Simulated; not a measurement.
Born–Oppenheimer molecular dynamics of C₅H₉FO (16 atoms, charge 0, multiplicity 1). It starts from a relaxed structure.

These are results of UKS PBE-D4/STO-3G, not measurements.

```
ensemble                      : NVE (velocity Verlet)
time step                     : 0.25 fs
steps asked                   : 400
starting velocities drawn for : 1500 K
masses                        : H 10 u
seed                          : 663986
```

First frame:

```xyz
16
Properties=species:S:1:pos:R:3
C -0.326 -0.132 1.849
C -0.233 -0.742 0.430
C 1.162 -0.608 -0.295
C 0.499 0.209 -1.475
F 0.856 1.595 -1.496
C -0.928 0.139 -0.735
O -1.333 1.486 -0.402
H -1.324 -0.323 2.286
H 0.441 -0.562 2.521
H -0.185 0.965 1.793
H -0.601 -1.789 0.429
H 1.622 -1.562 -0.618
H 1.910 -0.014 0.269
H 0.591 -0.225 -2.504
H -1.736 -0.418 -1.274
H -0.438 1.961 -0.734
```

(1) What does the run give?

(2) What happens to the structure?

(3) How do temperature and energy run in time?

Answers

(1) The run went to its last step.

```
steps done                                               : 400
time covered                                             : 100 fs
mean temperature over the second half                    : 740 K
spread of the potential energy over the second half      : 15.5 meV per atom
mean potential energy of the second half above the start : 86.0 meV per atom
```

The conserved energy stayed within 0.078 meV per atom of its start (net change 0.053 meV per atom), so the integration is sound. Over the second half the temperature averaged 0.49 of the 1500 K drawn at the start: a run that starts near a minimum puts about half its kinetic energy into the potential. A run of 0.1 ps of so small a system gives no equilibrium averages. Limits of this set-up: minimal basis.

(2) The same pairs are bonded in the first frame and the last. Pairs count as bonded within 1.25 times the sum of covalent radii (0.12 Å more for H–H). This is one draw of velocities; another would differ in detail.

(3) 
```json
{"time (fs)": "0", "T (K)": "1500", "potential energy less start (eV)": "0.000", "conserved less start (meV/atom)": "0.00"}
{"time (fs)": "3.25", "T (K)": "1076", "potential energy less start (eV)": "0.767", "conserved less start (meV/atom)": "0.05"}
{"time (fs)": "6.5", "T (K)": "742", "potential energy less start (eV)": "1.373", "conserved less start (meV/atom)": "0.06"}
{"time (fs)": "9.75", "T (K)": "836", "potential energy less start (eV)": "1.202", "conserved less start (meV/atom)": "0.03"}
{"time (fs)": "13", "T (K)": "653", "potential energy less start (eV)": "1.534", "conserved less start (meV/atom)": "0.05"}
{"time (fs)": "16.25", "T (K)": "490", "potential energy less start (eV)": "1.828", "conserved less start (meV/atom)": "0.06"}
{"time (fs)": "19.5", "T (K)": "576", "potential energy less start (eV)": "1.673", "conserved less start (meV/atom)": "0.05"}
{"time (fs)": "22.75", "T (K)": "676", "potential energy less start (eV)": "1.491", "conserved less start (meV/atom)": "0.03"}
{"time (fs)": "26", "T (K)": "550", "potential energy less start (eV)": "1.720", "conserved less start (meV/atom)": "0.06"}
{"time (fs)": "29.25", "T (K)": "653", "potential energy less start (eV)": "1.533", "conserved less start (meV/atom)": "0.05"}
{"time (fs)": "32.5", "T (K)": "830", "potential energy less start (eV)": "1.212", "conserved less start (meV/atom)": "0.03"}
{"time (fs)": "35.75", "T (K)": "700", "potential energy less start (eV)": "1.448", "conserved less start (meV/atom)": "0.05"}
{"time (fs)": "39", "T (K)": "679", "potential energy less start (eV)": "1.487", "conserved less start (meV/atom)": "0.05"}
{"time (fs)": "42.25", "T (K)": "850", "potential energy less start (eV)": "1.178", "conserved less start (meV/atom)": "0.04"}
{"time (fs)": "45.5", "T (K)": "965", "potential energy less start (eV)": "0.969", "conserved less start (meV/atom)": "0.03"}
{"time (fs)": "48.75", "T (K)": "819", "potential energy less start (eV)": "1.233", "conserved less start (meV/atom)": "0.05"}
{"time (fs)": "52", "T (K)": "749", "potential energy less start (eV)": "1.360", "conserved less start (meV/atom)": "0.05"}
{"time (fs)": "55.25", "T (K)": "824", "potential energy less start (eV)": "1.224", "conserved less start (meV/atom)": "0.04"}
{"time (fs)": "58.5", "T (K)": "718", "potential energy less start (eV)": "1.417", "conserved less start (meV/atom)": "0.04"}
{"time (fs)": "61.75", "T (K)": "552", "potential energy less start (eV)": "1.717", "conserved less start (meV/atom)": "0.05"}
{"time (fs)": "65", "T (K)": "474", "potential energy less start (eV)": "1.858", "conserved less start (meV/atom)": "0.05"}
{"time (fs)": "68.25", "T (K)": "519", "potential energy less start (eV)": "1.776", "conserved less start (meV/atom)": "0.05"}
{"time (fs)": "71.5", "T (K)": "661", "potential energy less start (eV)": "1.519", "conserved less start (meV/atom)": "0.04"}
{"time (fs)": "74.75", "T (K)": "716", "potential energy less start (eV)": "1.419", "conserved less start (meV/atom)": "0.05"}
{"time (fs)": "78", "T (K)": "747", "potential energy less start (eV)": "1.363", "conserved less start (meV/atom)": "0.05"}
{"time (fs)": "81.25", "T (K)": "777", "potential energy less start (eV)": "1.310", "conserved less start (meV/atom)": "0.05"}
{"time (fs)": "84.5", "T (K)": "817", "potential energy less start (eV)": "1.237", "conserved less start (meV/atom)": "0.05"}
{"time (fs)": "87.75", "T (K)": "932", "potential energy less start (eV)": "1.029", "conserved less start (meV/atom)": "0.04"}
{"time (fs)": "91", "T (K)": "984", "potential energy less start (eV)": "0.934", "conserved less start (meV/atom)": "0.04"}
{"time (fs)": "94.25", "T (K)": "875", "potential energy less start (eV)": "1.132", "conserved less start (meV/atom)": "0.04"}
{"time (fs)": "97.5", "T (K)": "743", "potential energy less start (eV)": "1.371", "conserved less start (meV/atom)": "0.05"}
```

Run time: 31 min on 2 threads of Arm Neoverse N1, with other jobs on the host, peak memory 0.13 GiB.
